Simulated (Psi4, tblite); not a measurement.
Interaction energy of C3H6O ··· H3B (SMILES CC(C)=O and B). Monomers: optimised at B3LYP-D3(BJ) (def2-TZVP), held rigid. Orientation: lowest of the rigid-body minima from ten starts at GFN2-xTB (searched outside a hard wall at short contacts). Only R, the distance of the centres of mass, is varied, so the lowest point isn't the relaxed dimer. The shortest distances reach bonding range, where SAPT0 and rigid monomers are unreliable.

Levels of theory: MP2/aug-cc-pVDZ = DF-MP2/aug-cc-pVDZ, frozen core, counterpoise-corrected (Psi4 1.11); SCS-MP2/aug-cc-pVDZ = DF-SCS-MP2/aug-cc-pVDZ, frozen core, counterpoise-corrected in Psi4; GFN2-xTB (tblite); SAPT0/jun-cc-pVDZ, frozen core (Psi4).

Interaction energies in kJ/mol:

```json
[
 {"R / Å": "2.29", "MP2/aug-cc-pVDZ": "259.52", "SCS-MP2/aug-cc-pVDZ": "278.17", "GFN2-xTB": "159.56"},
 {"R / Å": "2.50", "MP2/aug-cc-pVDZ": "64.35", "SCS-MP2/aug-cc-pVDZ": "79.34", "GFN2-xTB": "13.05"},
 {"R / Å": "2.70", "MP2/aug-cc-pVDZ": "-6.26", "SCS-MP2/aug-cc-pVDZ": "5.77", "GFN2-xTB": "-30.98"},
 {"R / Å": "2.89", "MP2/aug-cc-pVDZ": "-28.79", "SCS-MP2/aug-cc-pVDZ": "-19.35", "GFN2-xTB": "-39.32"},
 {"R / Å": "3.09", "MP2/aug-cc-pVDZ": "-33.33", "SCS-MP2/aug-cc-pVDZ": "-26.29", "GFN2-xTB": "-34.66"},
 {"R / Å": "3.27", "MP2/aug-cc-pVDZ": "-31.05", "SCS-MP2/aug-cc-pVDZ": "-25.81", "GFN2-xTB": "-26.91"},
 {"R / Å": "3.62", "MP2/aug-cc-pVDZ": "-22.91", "SCS-MP2/aug-cc-pVDZ": "-20.07", "GFN2-xTB": "-14.05"},
 {"R / Å": "3.92", "MP2/aug-cc-pVDZ": "-16.63", "SCS-MP2/aug-cc-pVDZ": "-14.95", "GFN2-xTB": "-8.30"},
 {"R / Å": "4.38", "MP2/aug-cc-pVDZ": "-9.85", "SCS-MP2/aug-cc-pVDZ": "-9.07", "GFN2-xTB": "-4.79"},
 {"R / Å": "5.08", "MP2/aug-cc-pVDZ": "-4.55", "SCS-MP2/aug-cc-pVDZ": "-4.28", "GFN2-xTB": "-2.72"},
 {"R / Å": "6.10", "MP2/aug-cc-pVDZ": "-1.74", "SCS-MP2/aug-cc-pVDZ": "-1.66", "GFN2-xTB": "-1.22"},
 {"R / Å": "7.41", "MP2/aug-cc-pVDZ": "-0.66", "SCS-MP2/aug-cc-pVDZ": "-0.64", "GFN2-xTB": "-0.49"}
]
```

Task: Predict the corresponding SAPT0/jun-cc-pVDZ column.

Result: 2.29: 183.17; 2.50: 30.28; 2.70: -17.88; 2.89: -30.77; 3.09: -32.12; 3.27: -29.60; 3.62: -22.49; 3.92: -16.78; 4.38: -10.19; 5.08: -4.83; 6.10: -1.91; 7.41: -0.75 (kJ/mol).
